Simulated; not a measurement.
Species: Mn XXIV. Configuration: [He].

All-electron calculation, scalar-relativistic Kohn-Sham, SCAN, spin-polarised, spherical densities, finite nucleus; meta-GGA in the generalised Kohn-Sham scheme; Fermi nuclear charge, rms radius 3.7057 fm. Program: a radial shooting solver on a logarithmic mesh with Libxc functionals.

Energy parts (eV):
total: -16725.549
kinetic: 17004.966
electron-nucleus: -34153.097
Hartree: 848.322
exchange-correlation: -425.740

Orbitals (lengths in bohr, moments of r in powers of bohr):
orbital  occ.  eigenvalue (eV)       <r^4>      <r>
1s          2        -8010.469  0.00006014  0.06027

The highest occupied level is 1s at -8010.5 eV. The density falls to 0.001 e/bohr^3 at r = 0.33 bohr.

Empty levels of this run are not shown, since the potential may be unsettled where no density lies.

The calculation behind this took 0.05 s on one thread (processor not recorded).
